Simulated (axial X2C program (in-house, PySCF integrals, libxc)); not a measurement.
PAt: from the spin-free to the two-component result

All values were computed with an in-house all-electron X2C program for linear molecules (integrals from PySCF). Spin-free means the one-electron spin-free X2C Hamiltonian; two-component (2c) means X2C with spin–orbit coupling and atomic mean-field two-electron Coulomb and Gaunt terms, so the difference of the two also holds small scalar two-electron terms. Basis: At dyall-cv3z [12s14p10d5f1g], P dyall-v3z [8s7p2d1f] (cores contracted in-house); Gaussian nuclei, density fitting, unrestricted open shells. Masses: At 209.987 u, P 30.974 u.

Spin-free state: M_S = 1, Λ = 0 (beyond evenly filled blocks: π+α, π-α); fragments At + P.

| level | Re (Å) | ωe (cm⁻¹) | De (eV) | μ (D) |
| --- | --- | --- | --- | --- |
| PBE0 | 2.469 | 348.3 | 2.323 | -0.44 |
| PBE | 2.488 | 337.0 | 2.560 | -0.66 |

Dipoles are positive if P is the positive end.

Two-component determinant lowest at the distance of the search:

Ω = 1 (⟨Sz⟩ = 1.00, ⟨Lz⟩ = 0.00 at PBE0); fragments At + P.

```
level  Re (Å)  ωe (cm⁻¹)  De (eV)  μ (D)
 PBE0   2.505      321.0    1.683  -0.79
  PBE   2.528      308.0    1.924  -0.99
```

Question: From the two tables, how do the constants change at the PBE0 level (2c against spin-free)?

Answer: At the PBE0 level Re rises by 0.036 Å and ωe decreases by 27.3 cm⁻¹; De changes by -0.640 eV.

The state is a single determinant with fixed occupations, the lowest that a limited PBE0 search found. Dissociation energies refer to the lowest single-determinant-based atoms at the same level and basis. Density functionals use the spin component along the axis (collinear). Other states lie close and PBE0, whose exact exchange favours high spin, may order them wrongly; the determinant shown need not be the ground state. The nearest other spin-free determinant of the search, M_S = 0, Λ = 2, lies 0.88 eV up at the distance of the search. Without a current term, density functionals place determinants with orbital angular momentum somewhat too high. With several unpaired electrons one determinant need not be a pure state. Open-shell Ω = 0 determinants with evenly filled partner blocks cannot be reached by this program, so the Ω shown need not be the lowest component. This is the Ω = 1 component of a π² triplet; the 0⁺ component is not one determinant and can lie lowest.

Timing: 4 timed runs behind this (inputs of 2 atoms) needed 7.8 to 18 s of wall time each, on one thread of Intel Xeon at 2.6 GHz (Ice Lake). The hosts were shared, so the times are rough.
